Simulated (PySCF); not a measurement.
# Finite-field polarisability of Ba(2+) (barium, charge +2)

[Xe], closed-shell 1S. Computed with PySCF 2.14 in aug-cc-pwCVTZ-X2C, with scalar relativity by spin-free X2C-1e. Frozen: [Kr] 4d10. Energy changes in a uniform field (μhartree):

| axis | F (au) | HF | MP2 | CCSD | CCSD(T) |
| --- | --- | --- | --- | --- | --- |
| x | 0.0044 | -102.094 | -103.396 | -103.496 | -103.662 |
| x | 0.0088 | -408.414 | -413.626 | -414.023 | -414.686 |

Problem. Derive α along x at CCSD(T) from the two fields.

Solution. With ΔE = −αF²/2 − γF⁴/24, α = −(16 ΔE(F) − ΔE(2F))/(6F²) = 10.71 bohr³.

Problem. And the mean polarisability at each level?

Solution. HF 10.55, MP2 10.68, CCSD 10.69, CCSD(T) 10.71 bohr³.
